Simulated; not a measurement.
Species: B3+. Configuration: 1s1.75 2p0.25 (fractional occupations, a model configuration). Calculated with a radial shooting solver on a logarithmic mesh with Libxc functionals: non-relativistic Kohn-Sham, PBE, spin-unpolarised, spherical densities, point nucleus.

Radial electron density D(r) = 4 pi r^2 rho(r):

r (bohr)  D(r) (e/bohr)
0.02002          0.2594
0.02445          0.3701
0.02986          0.5230
0.03618          0.7207
0.0442           0.9924
0.05398           1.343
0.06541           1.759
0.07989           2.273
0.09758           2.846
0.1182            3.410
0.1444            3.937
0.1764            4.304
0.2137            4.409
0.261             4.188
0.3188            3.625
0.3863            2.847
0.4718            1.958
0.5763            1.180
0.6983           0.6567
0.8529           0.3569
1.042            0.2301
1.262            0.1778
1.542            0.1340
1.883           0.08554
2.282           0.04385
2.787           0.01594
3.404          0.003885
4.124         0.0006355

D(r) has 1 maximum, at r = 0.209 bohr.

Timing: the calculation behind this took 0.04 s on one thread (processor not recorded).
